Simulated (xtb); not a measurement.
xtb input (GFN-FF):

```bash
xtb mol.xyz --gfnff --opt tight --chrg 0 --uhf 0
```
mol.xyz:
```
8

F     -1.81251976    -1.50158182     0.52213575
Si    -1.42748204    -0.02267086     0.01316959
Si     0.90169869     0.05596914    -0.33182824
F      1.25242363     1.49625330    -0.93452691
F      1.65904307    -0.07125776     1.06937561
H     -1.85076871     0.95389250     1.04005486
H     -2.14894737     0.23020594    -1.25409471
H      1.47016041    -0.96099802    -1.23759888
```

Output:

```
           -------------------------------------------------
          |                Calculation Setup                |
           -------------------------------------------------

          ==================== Thresholds ====================
          CN  :   150.00000
          rep :   500.00000
          disp:  2500.00000
          HB1 :   250.00000
          HB2 :   450.00000

          Pauling EN used:
          Z : 1  EN :  2.20
          Z : 9  EN :  3.98
          Z :14  EN :  1.90
          electric field strengths (au): 0.000

           -------------------------------------------------
          |           Force Field Initialization            |
           -------------------------------------------------

          distances ...
          ----------------------------------------
          generating topology and atomic info file ...
          pair mat ...
          computing topology distances matrix with Floyd-Warshall algo ...
          making topology EEQ charges ...
          #fragments for EEQ constrain: 1
          ----------------------------------------
          generating topology and atomic info file ...
          pair mat ...
          computing topology distances matrix with Floyd-Warshall algo ...
          making topology EEQ charges ...
          #fragments for EEQ constrain: 1
          rings ...
          # BATM   18
          # H in HB   3

  atom   neighbors  erfCN metchar sp-hybrid imet pi  qest     coordinates
    1  F       1    0.98   0.00         0    0    0  -0.254   -3.425166   -2.837578    0.986694
    2  Si      4    3.43   0.05         3    0    0   0.222   -2.697550   -0.042842    0.024887
    3  Si      4    3.45   0.04         3    0    0   0.397    1.703964    0.105766   -0.627064
    4  F       1    0.98   0.00         0    0    0  -0.268    2.366738    2.827509   -1.766000
    5  F       1    0.98   0.00         0    0    0  -0.268    3.135137   -0.134658    2.020827
    6  H       1    0.95   0.01         0    0    0   0.062   -3.497446    1.802596    1.965419
    7  H       1    0.95   0.01         0    0    0   0.062   -4.060922    0.435026   -2.369896
    8  H       1    0.96   0.01         0    0    0   0.047    2.778201   -1.816023   -2.338723

          #atoms :   8
          #bonds :   7
          #angl  :   12
          #tors  :   9
          #nmol  :   1
          #optfrag :   1
           -------------------------------------------------
          |                   G F N - F F                   |
          |          A general generic force-field          |
          |                  Version 1.0.3                  |
           -------------------------------------------------
          Number of HB bonds (bound hydrogen)     84
[...]
 optimization log               ...        0 min,  0.001 sec ( 15.138%)
 hessian update                 ...        0 min,  0.000 sec (  1.753%)
 rational function              ...        0 min,  0.001 sec ( 18.716%)

================
 final structure:
================
8
 xtb: 6.7.1
F           -1.86251521218841       -1.46442543616460       -0.05212787718722
Si          -1.39296377698247        0.06087912953376        0.04549029043680
Si           0.93323579901146        0.07203583300093       -0.31731085046491
F            1.32668202126592        1.04280982786542       -1.51995859774603
F            1.73578896151340        0.53889210270819        0.97948218413482
H           -2.01366445240657        0.41440398976238        1.32146940608939
H           -2.34884040601722        0.65508881900529       -0.88728413514969
H            1.66588498580389       -1.13987184571136       -0.68307335011346

 Bond Distances (Angstroems)
 ---------------------------
F1-Si2=1.5989        Si2-F1=1.5989        Si2-Si3=2.3543       Si2-H6=1.4623        Si2-H7=1.4618        Si3-Si2=2.3543
Si3-F4=1.5949        Si3-F5=1.5949        Si3-H8=1.4626        F4-Si3=1.5949        F5-Si3=1.5949        H6-Si2=1.4623
H7-Si2=1.4618        H8-Si3=1.4626
 Si H  Rav=1.4622 sigma=0.0003  Rmin=1.4618  Rmax=1.4626     3
 Si F  Rav=1.5962 sigma=0.0019  Rmin=1.5949  Rmax=1.5989     3
 Si Si Rav=2.3543 sigma=0.0000  Rmin=2.3543  Rmax=2.3543     1

 selected bond angles (degree)
 --------------------
Si3-Si2-F1=106.57              H6-Si2-F1= 99.16               H6-Si2-Si3=123.55              H7-Si2-F1= 99.02
H7-Si2-Si3=123.08              H7-Si2-H6=100.43               F4-Si3-Si2=111.27              F5-Si3-Si2=111.92
F5-Si3-F4=108.11               H8-Si3-Si2=121.97              H8-Si3-F4=101.08               H8-Si3-F5=101.18

 selected dihedral angles (degree)
 ---------------------------------
F4-Si3-Si2-F1=124.32          F4-Si3-Si2-H6=237.70          F4-Si3-Si2-H7= 11.42          F5-Si3-Si2-F1=245.40
F5-Si3-Si2-H6=358.77          F5-Si3-Si2-H7=132.50          H8-Si3-Si2-F1=  5.23          H8-Si3-Si2-H6=118.61
H8-Si3-Si2-H7=252.33
           -------------------------------------------------
          |                Final Singlepoint                |
           -------------------------------------------------
         :::::::::::::::::::::::::::::::::::::::::::::::::::::
         ::                     SUMMARY                     ::
         :::::::::::::::::::::::::::::::::::::::::::::::::::::
         :: total energy              -0.703672747412 Eh    ::
         :: gradient norm              0.000240530768 Eh/a0 ::
         ::.................................................::
         :: bond energy               -0.673514443311 Eh    ::
         :: angle energy               0.015267214797 Eh    ::
         :: torsion energy             0.000038738435 Eh    ::
         :: repulsion energy           0.042704324436 Eh    ::
         :: electrostat energy        -0.085048878627 Eh    ::
         :: dispersion energy         -0.003086923850 Eh    ::
         :: HB energy                  0.000000000000 Eh    ::
         :: XB energy                  0.000000000000 Eh    ::
         :: bonded atm energy         -0.000032779293 Eh    ::
         :: external energy            0.000000000000 Eh    ::
         :: add. restraining           0.000000000000 Eh    ::
         :: total charge               0.000000000000 e     ::
         :::::::::::::::::::::::::::::::::::::::::::::::::::::

           -------------------------------------------------
          |                Property Printout                |
           -------------------------------------------------

molecular dipole:
                 x           y           z       tot (Debye)
 q only:       -0.884       0.021       0.063       2.254
           -------------------------------------------------
          |                Geometry Summary                 |
           -------------------------------------------------

      molecular mass/u    :      116.1900292
   center of mass at/Å    :        0.0616879       0.0506938      -0.1647613
  moments of inertia/u·Å² :        0.9386929E+02   0.3151603E+03   0.3534832E+03
rotational constants/cm⁻¹ :        0.1795862E+00   0.5348907E-01   0.4769005E-01

 * 7 selected distances

     #   Z          #   Z                                           value/Å
     1   9 F        2  14 Si                                      1.5989254
     2  14 Si       3  14 Si                                      2.3543480 (max)
     3  14 Si       4   9 F                                       1.5948555
     3  14 Si       5   9 F                                       1.5949041
     2  14 Si       6   1 H                                       1.4623174
     2  14 Si       7   1 H                                       1.4617981 (min)
     3  14 Si       8   1 H                                       1.4626270
Note: The following floating-point exceptions are signalling: IEEE_UNDERFLOW_FLAG IEEE_DENORMAL
normal termination of xtb

 * 3 distinct bonds (by element types)

   Z      Z             #   av. dist./Å        max./Å        min./Å
   1 H   14 Si          3     1.4622475     1.4626270     1.4617981
   9 F   14 Si          3     1.5962283     1.5989254     1.5948555
  14 Si  14 Si          1     2.3543480     2.3543480     2.3543480

optimized geometry written to: xtbopt.xyz

           -------------------------------------------------
          | TOTAL ENERGY               -0.703672747412 Eh   |
          | GRADIENT NORM               0.000240530768 Eh/α |
           -------------------------------------------------
########################################################################
[WARNING] Runtime exception occurred
-1- gfnff_setup: Could not read topology file.
########################################################################

------------------------------------------------------------------------
------------------------------------------------------------------------
 total:
 SCF:
 ANC optimizer:
```
